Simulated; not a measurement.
System: difluoro(dimethyl)silane, C2H6F2Si (charge 0, singlet). 
Geometry from a B3LYP-D3(BJ)/def2-TZVP optimisation:
SMILES: C[Si](F)(F)C
```xyz
11

Si     0.0009     0.0310    -0.0062
F      0.0726     1.2283     1.0557
F     -0.0176     0.7265    -1.4492
C     -1.5897    -0.8810     0.2337
C      1.5371    -0.9873     0.1424
H     -2.4411    -0.2061     0.1292
H     -1.6335    -1.3313     1.2275
H     -1.6958    -1.6782    -0.5048
H      1.6080    -1.4415     1.1328
H      1.5457    -1.7885    -0.5995
H      2.4249    -0.3716    -0.0129
```

Total electronic energies in hartree. Correlated levels leave the core frozen unless marked. No spin-orbit coupling. Non-relativistic. CBS(X,Y): correlation extrapolated as X^-3; Hartree-Fock from the larger set. The bracket is a focal-point correction in the basis named.

| level | program | energy (Eh) |
|---|---|---|
| HF/6-31G* | unnamed code | -567.18992 |
| HF/cc-pV(T+d)Z | unnamed code | -567.34120 |
| PBE0-D3(BJ)/def2-TZVP | unnamed code + dftd3 | -568.89808 |
| HSE06-D3(BJ)/def2-TZVPD | unnamed code + dftd3 | ? |
| SCS-MP2/STO-3G | unnamed code | -560.25324 |
| SCS-MP2/cc-pwCVTZ | unnamed code | -568.33257 |
| CCSD(T)/aug-cc-pV(Q+d)Z | unnamed code | -568.49891 |
| RI-MP2/CBS(aug-cc-pV(T+d)Z,aug-cc-pV(Q+d)Z)+[CCSD(T)-MP2]/aug-cc-pV(D+d)Z | unnamed code | -568.5520 |
| CCSD(T)/CBS(aug-cc-pV(T+d)Z,aug-cc-pV(Q+d)Z) | unnamed code | -568.5443 |

Question: What belongs in the gaps?

Answer: 
- HSE06-D3(BJ)/def2-TZVPD, energy (Eh): -568.87839
